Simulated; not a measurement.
All-electron atom: Ts in [Rn] 5f14 6d10 7s2 7p5 (a chosen configuration; the ground configuration is not known).

All-electron calculation, scalar-relativistic Kohn-Sham, LDA (Slater exchange, Perdew-Wang correlation), spin-unpolarised, spherical densities, finite nucleus; Fermi nuclear charge, rms radius 6.13 fm (estimated from 0.836 A^(1/3) + 0.57 fm). Program: a radial shooting solver on a logarithmic mesh with Libxc functionals.

Energy parts (hartree):
total: -52863.3847
kinetic: 73019.2272
electron-nucleus: -143628.4732
Hartree: 18464.4749
exchange-correlation: -718.6136

Orbitals (lengths in bohr, moments of r in powers of bohr; r(max) is where P^2 peaks):
| orbital | occ. | eigenvalue (hartree) | r(max) | <r^2> |
|---|---|---|---|---|
| 1s | 2 | -7978.906 | 0.004623 | 0.0001194 |
| 2s | 2 | -1662.531 | 0.03129 | 0.001725 |
| 2p | 6 | -1205.968 | 0.02997 | 0.001901 |
| 3s | 2 | -450.8617 | 0.09156 | 0.01136 |
| 3p | 6 | -329.8612 | 0.1018 | 0.01423 |
| 3d | 10 | -263.2034 | 0.08482 | 0.01228 |
| 4s | 2 | -132.1130 | 0.2034 | 0.05064 |
| 4p | 6 | -93.04331 | 0.2320 | 0.06636 |
| 4d | 10 | -67.75828 | 0.2352 | 0.07179 |
| 4f | 14 | -45.17030 | 0.1972 | 0.06411 |
| 5s | 2 | -36.20132 | 0.4029 | 0.1917 |
| 5p | 6 | -22.99769 | 0.4683 | 0.2642 |
| 5d | 10 | -13.61175 | 0.5137 | 0.3348 |
| 6s | 2 | -7.59073 | 0.7828 | 0.7499 |
| 5f | 14 | -5.15428 | 0.5557 | 0.4509 |
| 6p | 6 | -3.79816 | 0.9533 | 1.170 |
| 6d | 10 | -1.15230 | 1.180 | 2.066 |
| 7s | 2 | -0.91221 | 1.673 | 3.905 |
| 7p | 5 | -0.23389 | 2.366 | 9.260 |

The highest occupied level is 7p at -6.365 eV. The electron density at the nucleus is 6.484e+07 e/bohr^3 (large components only). The density falls to 0.001 e/bohr^3 at r = 4.85 bohr. Summed over all electrons, <r^2> = 97.28 bohr^2, which gives a Langevin (diamagnetic) susceptibility term of -77 x 10^-6 cm^3/mol.

Run time: the run behind this took 0.19 s of wall time on one thread (processor not recorded).
